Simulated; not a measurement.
All-electron atom: neutral mendelevium in [Rn] 5f13 7s2 (the NIST ground configuration).

Calculated with a radial shooting solver on a logarithmic mesh with Libxc functionals: scalar-relativistic Kohn-Sham, r2SCAN, spin-polarised, spherical densities, finite nucleus; open shells are filled with parallel spins first (spin-orbit coupling, left out, can overturn this in heavy ions); meta-GGA in the generalised Kohn-Sham scheme; Fermi nuclear charge, rms radius 5.89 fm (estimated from 0.836 A^(1/3) + 0.57 fm); hard spherical wall at 3.5 bohr.

Energy parts (Ry):
| part | energy |
|---|---|
| total | -71222.5052 |
| kinetic | 87533.2275 |
| electron-nucleus | -183887.7322 |
| Hartree | 26255.2960 |
| exchange-correlation | -1123.2965 |

Orbitals (lengths in bohr, moments of r in powers of bohr; r(90%) holds 90 % of the orbital's charge):
orbital	occ.	eigenvalue (Ry)	<1/r>	<r>	r(90%)	<r^2>
1s down	1	-10756.68	146.7	0.01181	0.0221	0.0001988
1s up	1	-10756.68	146.7	0.01181	0.0221	0.0001988
2s up	1	-2089.334	34.68	0.04949	0.0777	0.002930
2s down	1	-2089.334	34.68	0.04949	0.0777	0.002930
2p up	3	-1671.013	27.27	0.04751	0.0779	0.002775
2p down	3	-1671.013	27.27	0.04751	0.0779	0.002775
3s up	1	-543.2578	12.65	0.1280	0.188	0.01881
3s down	1	-543.2422	12.66	0.1280	0.188	0.01881
3p up	3	-429.2458	10.61	0.1345	0.202	0.02104
3p down	3	-429.2291	10.61	0.1345	0.202	0.02104
3d up	5	-344.0673	9.710	0.1232	0.190	0.01771
3d down	5	-344.0545	9.710	0.1231	0.190	0.01771
4s up	1	-145.5257	5.542	0.2747	0.392	0.08510
4s down	1	-145.5188	5.541	0.2747	0.392	0.08510
4p up	3	-108.3404	4.747	0.2999	0.432	0.1021
4p down	3	-108.3364	4.747	0.2999	0.432	0.1021
4d up	5	-75.71465	4.276	0.3100	0.457	0.1104
4d down	5	-75.70938	4.276	0.3100	0.457	0.1104
4f up	7	-42.98649	3.931	0.2996	0.459	0.1041
4f down	7	-42.97404	3.931	0.2996	0.459	0.1041
5s up	1	-32.92170	2.554	0.5582	0.786	0.3482
5s down	1	-32.88184	2.556	0.5580	0.785	0.3479
5p up	3	-21.05192	2.167	0.6335	0.899	0.4503
5p down	3	-20.99709	2.169	0.6332	0.899	0.4499
5d up	5	-9.82145	1.824	0.7309	1.06	0.6068
5d down	5	-9.75770	1.825	0.7307	1.06	0.6066
6s up	1	-3.90325	1.072	1.242	1.78	1.727
6s down	1	-3.85607	1.069	1.245	1.78	1.736
6p up	3	-1.22558	0.8165	1.565	2.26	2.728
6p down	3	-1.19633	0.8132	1.570	2.27	2.745
5f up	7	0.35228	1.247	1.070	1.73	1.387
5f down	6	0.40916	1.243	1.075	1.75	1.403
6d up	0	1.05825	0.6114	1.977	2.70	4.232
6d down	0	1.07298	0.6097	1.981	2.70	4.247
7s up	1	1.27067	0.5962	2.192	2.89	5.227
7s down	1	1.28185	0.5967	2.192	2.89	5.229
7p up	0	2.66662	0.6345	2.173	2.96	5.292
7p down	0	2.68360	0.6359	2.171	2.96	5.283
6f up	0	3.29878	0.6236	2.171	2.91	5.224
6f down	0	3.31599	0.6271	2.168	2.91	5.216

The highest occupied level is 7s down at 17.440 eV. The configuration is held as typed, so some empty levels lie below it. The density falls to 0.001 e/bohr^3 at r = 3.32 bohr. Spin moment in Bohr magnetons: 1. The pressure on the wall is 407 GPa. Summed over all electrons, <r^2> = 61.64 bohr^2, which gives a Langevin (diamagnetic) susceptibility term of -48.8 x 10^-6 cm^3/mol.

Time and hardware: the calculation behind this needed 0.4 s of wall time on one thread (processor not recorded).
